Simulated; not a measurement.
C₂H₆INSi (`N/C=C\[SiH2]I`). The species carries charge 0 and has multiplicity 1. I: def2 effective core potential. Geometry: relaxed with PBE0-D4/def2-TZVP. It is one conformer, not always the lowest.

```xyz
11

N    -0.092    0.248    1.722
C     0.802   -0.399    0.931
C     0.713   -0.600   -0.400
Si   -0.650   -0.066   -1.488
I    -1.120    2.359   -1.233
H    -0.761    0.868    1.292
H     0.195    0.505    2.648
H     1.651   -0.802    1.479
H     1.535   -1.136   -0.861
H    -0.311   -0.287   -2.913
H    -1.961   -0.690   -1.178
```

(1) What is the dipole moment at PBE/def2-TZVPP? (An estimate is asked.)

(2) And with r2SCAN, B3LYP, ωB97M-V? (Best estimate.)

(3) Give the Mulliken charges with PBE, B3LYP, r2SCAN in def2-TZVPP. (Best estimate.)

## Answers

(1) The program gave: 2.83 D, with components (1.14, -0.76, 2.48) D in this frame, pointing from negative to positive charge.

(2) The calculation gave: r2SCAN 2.90 D, B3LYP 2.82 D, ωB97M-V 2.84 D.

(3) Computed: 
| atom | PBE | B3LYP | r2SCAN |
| --- | --- | --- | --- |
| N1 | -0.24 | -0.25 | -0.29 |
| C2 | 0.02 | 0.04 | 0.11 |
| C3 | -0.24 | -0.29 | -0.33 |
| Si4 | 0.24 | 0.33 | 0.38 |
| I5 | -0.21 | -0.23 | -0.24 |
| H6 | 0.17 | 0.16 | 0.17 |
| H7 | 0.17 | 0.16 | 0.18 |
| H8 | 0.09 | 0.11 | 0.08 |
| H9 | 0.09 | 0.09 | 0.08 |
| H10 | -0.05 | -0.06 | -0.07 |
| H11 | -0.04 | -0.06 | -0.06 |

B3LYP here is the variant with VWN-RPA as its local correlation; programs differ in this.

Wall-clock times of runs on this molecule (11 atoms): PBE0-D4/def2-TZVPP single point, 4.7 s; wB97M-V/def2-TZVPP single point, 17 s; PBE0-D4/def2-TZVP relaxation, 45 s. They ran on 4 threads of Arm Neoverse V1. The hosts were shared with other jobs. The program was a development build.
